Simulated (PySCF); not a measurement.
Labels have come off several samples. The candidates:

A. 2,3,4-trimethyl-2-pentene (SMILES CC(C)=C(C)C(C)C)
B. `CC(C)[C@@]1(C)C[C@@H]1C(=O)Cl`
C. SMILES C/C=C(/[SiH3])N(C)C

Spectrum 1. 1H NMR (500 MHz, computed): δ 1.96 (m, 1H), 1.22 (m, 1H), 1.19 (d, 3H), 1.18 (s, 3H), 1.10 (d, 3H), 1.08 (m, 1H), 0.75 (m, 1H). 13C{1H} NMR (computed): δ 183.0 (C), 44.3 (C), 42.6 (CH), 40.4 (CH), 31.1 (CH2), 21.7 (CH3), 21.6 (CH3), 10.5 (CH3).

Spectrum 2. 1H NMR (500 MHz, computed): δ 5.91 (q, 1H), 4.16 (s, 3H), 2.50 (s, 6H), 1.97 (d, 3H). 13C{1H} NMR (computed): δ 154.5 (C), 143.6 (CH), 45.7 (CH3), 16.6 (CH3).

Spectrum 3. 1H NMR (500 MHz, computed): δ 2.69 (sept, 1H), 1.87 (s, 3H), 1.75 (s, 3H), 1.56 (s, 3H), 0.97 (d, 6H). 13C{1H} NMR (computed): δ 142.4 (C), 130.4 (C), 34.9 (CH), 24.2 (CH3), 22.7 (CH3), 21.7 (CH3), 14.9 (CH3).

[PySCF 2.14: GFN2-xTB geometry; GIAO PBE0/pcSseg-1 shieldings; averaged over atoms made equivalent by symmetry, fast rotation or ring inversion; single conformer; relativity neglected; no solvent model]

Referencing at the same level of theory: 1H (31.72 ppm), 13C (186.93 ppm) against TMS. Where no couplings were computed, multiplicities follow the n + 1 count of equivalent neighbours, and m marks all less simple cases (inequivalent or close neighbours, rings, F or P nearby). Shifts are as computed. Against solution values, carbons near 30 ppm lie about +3 ppm off and those near 130 ppm about +5 ppm; carbons on Cl a further +6 ppm. Of 1211 compounds with measured shifts, 218 miss one by over three times the rms of a fit or turn the order of signals round; such compounds aren't used in these exercises. Carbons bonded to Cl come out too deshielded.

Q: Which spectrum belongs to which compound?

A: 1–B, 2–C, 3–A.

- Spectrum 1 (B): 8 13C signals; δC 44.3 is a three-membered-ring carbon; δC 42.6 is an sp3 CH.
- Spectrum 2 (C): 4 13C signals; δC 154.5 is an alkene carbon bearing nitrogen; δC 45.7 is a methyl carbon bonded to N.
- Spectrum 3 (A): 7 13C signals; δC 142.4 is a fully substituted alkene carbon; δC 130.4 is a fully substituted alkene carbon.

Time and hardware: 3 timed runs behind this (PBE0/pcSseg-1 NMR shielding; inputs of 20 to 24 atoms) needed 59 s to 5.6 min of wall time each, on one thread of Intel Xeon at 2.5 GHz (where recorded). Some hosts were shared with other jobs.
